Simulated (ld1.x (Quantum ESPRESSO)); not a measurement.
## PBEsol PAW dataset for Pu, scalar-relativistic all-electron reference.

The input file (ld1.x (Quantum ESPRESSO) 7.5):

```
&input
   title='Pu', zed=94., rel=1, dft='PBESOL', iswitch=3,
   config='[Rn] 5f6 6d0 7s1.5 7p0.5',
   nld=4, rlderiv=4.75, eminld=-2.0, emaxld=5.0, deld=0.02
 /
 &inputp
   pseudotype=3, lpaw=.true., tm=.true., lloc=-1, rcloc=1.75,
   nlcc=.true.,
   which_augfun='PSQ', rmatch_augfun_nc=.true.,
   file_pseudopw='Pu.UPF', file_wfcaegen='ae.wfc', file_wfcncgen='nc.wfc', file_beta='beta', file_chi='chi', file_wfcusgen='us.wfc'
 /
8
7S  1  0   1.50   0.00  2.90  3.35  0.0
7S  1  0   0.00   1.30  2.90  3.35  0.0
7P  2  1   0.50   0.00  2.70  3.60  0.0
7P  2  1   0.00   0.55  2.70  3.60  0.0
6D  3  2   0.00   0.00  3.20  4.40  0.0
6D  3  2   0.00   0.65  3.20  4.40  0.0
5F  4  3   6.00   0.00  1.55  2.10  0.0
5F  4  3   0.00   0.65  1.55  2.10  0.0
 &test
   configts(1)='5f6 6d0 7s1.5 7p0.5'
 /
```

Command:

```bash
ld1.x < Pu.in > Pu.out
```

Output (shortened: banner, matrices, multipoles, cross overlaps and the repeated all-electron block are left out):

```
[... start of the log left out ...]

     Required augmentation: PSQ   radius:    4.400000
      Problem with multipole  4  1:  5  2 l3=  3      0.0000382
      Problem with multipole  6  2:  6  2 l3=  4     -0.0000376
      Problem with multipole  7  3:  8  3 l3=  4      0.0000180
      Problem with multipole  7  3:  8  3 l3=  6      0.0000425

     Q pseudized with Bessel functions
     Expected ecutrho=     255.0948 due to l1=  3   l2=  3

     Estimated PAW energy = -984.504724 Ryd

     ------------------- End of pseudopotential generation -------------------

     Computing logarithmic derivative in   4.77300

       Warning: n=1, l=0 expected 0 nodes, found 1
       Setting wfc to zero for this iteration
       (This warning will only be printed once per wavefunction)

       Zero norm: self consistency problem; state:  3 (l=  0, j=0.0)

       Warning: n=2, l=1 expected 0 nodes, found 1
       Setting wfc to zero for this iteration
       (This warning will only be printed once per wavefunction)

       Zero norm: self consistency problem; state:  4 (l=  1, j=0.0)

 %%%%%%%%%%%%%%%%%%%%%%%%%%%%%%%%%%%%%%%%%%%%%%%%%%%%%%%%%%%%%%%%%%%%%%%%%%%%%%
     Error in routine new_paw_hamiltonian (1):
     negative rho
 %%%%%%%%%%%%%%%%%%%%%%%%%%%%%%%%%%%%%%%%%%%%%%%%%%%%%%%%%%%%%%%%%%%%%%%%%%%%%%

     stopping ...
```

The run stopped because the pseudo-density turned negative during the self-consistent test, most likely because a state had been found with a wrong node count and its wave set to zero before.

The run took about 0.89 s on one core of a shared server CPU.
